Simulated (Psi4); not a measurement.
The Psi4 input:
```
memory 2 GB

molecule mol {
0 1
C     1.536347    0.137752    0.145122
C     0.193483   -0.179740   -0.462145
C    -0.916156   -0.691991    0.404513
C    -0.986708    0.693787   -0.163987
H     2.149438   -0.760224    0.207844
H     1.415843    0.542730    1.147253
H     2.066397    0.870880   -0.461298
H     0.256510   -0.587666   -1.464328
H    -1.580161   -1.445125    0.008177
H    -0.726248   -0.796393    1.462120
H    -1.699127    0.891617   -0.950446
H    -0.844450    1.525328    0.509659
}

set {
  basis def2-svp
  reference rhf
  freeze_core true
}

energy('mp3')
print_variables()
```

Question: Predict the total energy from MP3/def2-SVP (Psi4 1.11).

Answer: -156.597625 Ha

Question: Estimate the MP2 correlation energy that MP3/def2-SVP returns for this input.

Answer: -0.5663 Eh

Question: Predict the nuclear repulsion energy from MP3/def2-SVP.

Answer: 124.7919 Eh

Question: Estimate the number of basis functions that MP3/def2-SVP returns for this input.

Answer: 96
